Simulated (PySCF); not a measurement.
Geometry (Å), atoms numbered from 1 in this order:
```xyz
20

C     3.221   -0.931    0.322
C     1.928   -0.865    0.660
C     0.962    0.110    0.142
C     1.281    1.366   -0.286
P    -0.141    2.144   -1.051
C    -1.225    0.813   -0.473
C    -2.705    0.807   -0.697
C    -0.474   -0.200    0.047
C    -1.020   -1.525    0.481
H     3.649   -0.257   -0.426
H     3.889   -1.669    0.774
H     1.540   -1.595    1.379
H     2.289    1.783   -0.267
H    -0.450    3.174   -0.109
H    -3.252    0.629    0.242
H    -3.011    0.021   -1.408
H    -3.057    1.765   -1.106
H    -0.931   -1.659    1.572
H    -0.472   -2.357    0.011
H    -2.082   -1.630    0.221
```

Computational details: coordinates at the PBE0-D3(BJ)/def2-SVP level, σ from GIAO-PBE0/pcSseg-1, in PySCF 2.14 (in vacuum, no relativistic terms, one computed conformer, rapidly exchanging positions averaged).

Referencing at the same level of theory: ¹³C (σ = 184.41 ppm), ¹H (σ = 31.27 ppm) against TMS; H3PO4 for ³¹P (σ = 310.13 ppm).

```tsv
atoms	nucleus	count	δ (ppm)
C6	¹³C	1	144.8
H13	¹H	1	6.72
H14	¹H	1	5.47
C2	¹³C	1	?
H12	¹H	1	6.71
C3	¹³C	1	159.0
C9	¹³C	1	?
H11	¹H	1	5.45
P5	³¹P	1	-52.7
H15/H16/H17	¹H	3	?
C7	¹³C	1	15.2
H10	¹H	1	5.92
C4	¹³C	1	127.8
H18/H19/H20	¹H	3	?
C1	¹³C	1	?
C8	¹³C	1	149.6
```

Complete the table.

## Answers


- C2: 140.9 ppm, alkene CH; as expected for a trigonal carbon in a double bond
- C1: 123.5 ppm, terminal =CH2 carbon; an sp2 carbon of a C=C bond
- C9: 15.2 ppm, methyl carbon on an unsaturated ring; a saturated carbon with 1 carbon neighbour and no heteroatom attached
- H15/H16/H17: 2.15 ppm, hydrogen on a methyl carbon on an unsaturated ring
- H18/H19/H20: 2.07 ppm, hydrogen on a methyl carbon on an unsaturated ring

Shifts are as computed. Against solution values, carbons near 30 ppm lie about +2 ppm off and those near 130 ppm about +5 ppm. Of 1211 compounds with measured shifts, 218 miss one by over three times the rms of a fit or turn the order of signals round; such compounds aren't used in these exercises. Experimental scales use liquid or dissolved standards, which lie at an offset from isolated H3PO4.

Cost: the PBE0/pcSseg-1 NMR shielding run behind this (20 atoms in its input) took 67 s of wall time on one thread of Arm Neoverse V1, with a peak memory of 0.99 GiB. The host was shared, so the time is rough.
